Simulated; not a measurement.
Reactions of C$_{12}$H$_{26}$, SMILES `CCCCCCCCCCCC`.

Calculated with an electronic-structure code (gas phase, PBE0-D4/def2-TZVP geometries, no zero-point term in ΔE). CCSD(T)/CBS adds triple-zeta CCSD(T) − MP2 to the extrapolated MP2 energy (def2 sets, frozen cores). This one scheme is used for every species. Each species was taken in one conformer, which may not be the lowest.

**Question.** Order these by ΔE at CCSD(T)/CBS, lowest first. (Estimate.)
A. `CCCCCCCCCCCC` + `N[SiH](O)O` → `CN[SiH](O)O` + `CCCCCCCCCCC`
B. `CCCCCCCCCCCC` + HCl → `CCCCCl` + `CCCCCCCC`
C. `CCCCCCCCCCCC` + CH₃OH → `CCCCCCCCCCO` + propane
D. `CCCCCCCCCCCC` + H₂O → `CCCCCO` + `CCCCCCC`
E. `CCCCCCCCCCCC` + ethanol → `CCCCCCCCO` + `CCCCCC`

**Answer.** C (-0.14 eV), E (0.00 eV), B (+0.11 eV), A (+0.37 eV), D (+0.46 eV).

Largest T1 diagnostic: 0.011, for `N[SiH](O)O`.

Wall-clock times of runs on species here: PBE0-D4/def2-TZVP vibrational analysis (7 runs), 0.8 s to 2 min each. They ran on 2 to 4 threads of AMD EPYC 7R13 or Intel Xeon 6975P-C (where recorded). Some shared hosts; development build.
